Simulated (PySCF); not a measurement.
Predicted spectroscopic data

Computed data (PySCF): PBE0/pcSseg-1 with gauge-including orbitals, coordinates at the GFN2-xTB level. One conformer, in vacuum, no relativistic terms, fast rotation and ring inversion assumed for equivalent nuclei.

δ = σ(ref) − σ, references computed at the same level: TMS for ¹H (σ = 31.72 ppm) and ¹³C (σ = 186.93 ppm). Splittings of carbon signals by F and P are missing where no couplings were computed. Where no couplings were computed, multiplicities follow the n + 1 count of equivalent neighbours, and m marks all less simple cases (inequivalent or close neighbours, rings, F or P nearby). Shifts are as computed. Against solution values, carbons near 30 ppm lie about +3 ppm off and those near 130 ppm about +5 ppm. Of 1211 compounds with measured shifts, 218 miss one by over three times the rms of a fit or turn the order of signals round; such compounds aren't used in these exercises.

**1.** `InChI=1S/C8H11P/c1-4-8-5-9-7(3)6(8)2/h4-5,9H,1H2,2-3H3`. ¹H NMR (400 MHz, computed): δ 6.88 (m, 1H), 6.84 (m, 1H), 6.16 (m, 1H), 5.53 (m, 1H), 5.09 (m, 1H), 2.28 (m, 3H), 2.19 (s, 3H). ¹³C{¹H} NMR (computed): δ 159.6, 150.4, 147.7, 138.7, 128.7, 122.5, 16.6, 15.8.

**2.** SMILES C1(C(C)C)=CC=CC=P1, C$_{8}$H$_{11}$P. ¹H NMR (400 MHz, computed): δ 9.24 (m, 1H), 8.01 (m, 1H), 7.94 (m, 1H), 7.68 (m, 1H), 2.83 (m, 1H), 1.58 (d, 6H). ¹³C{¹H} NMR (computed): δ 197.1 (C), 165.5 (CH), 137.6 (CH), 136.2 (CH), 134.4 (CH), 45.9 (CH), 32.6 (CH3).

**3.** `InChI=1S/C5H8O2Si/c1-5-6-3-2-4-8-7-5/h2,4H,1,3,8H2`. ¹H NMR (400 MHz, computed): δ 6.79 (m, 1H), 6.01 (m, 1H), 5.17 (m, 2H), 4.81 (m, 2H), 4.06 (m, 1H), 3.95 (m, 1H). ¹³C{¹H} NMR (computed): δ 174.4, 158.2, 128.7, 84.2, 77.7.

Run times: 3 timed runs behind this (PBE0/pcSseg-1 NMR shielding; inputs of 16 to 20 atoms) took 40 to 63 s of wall time each, on one thread of various Arm Neoverse and Intel Xeon processors. The hosts were shared with other jobs, which can slow a run.
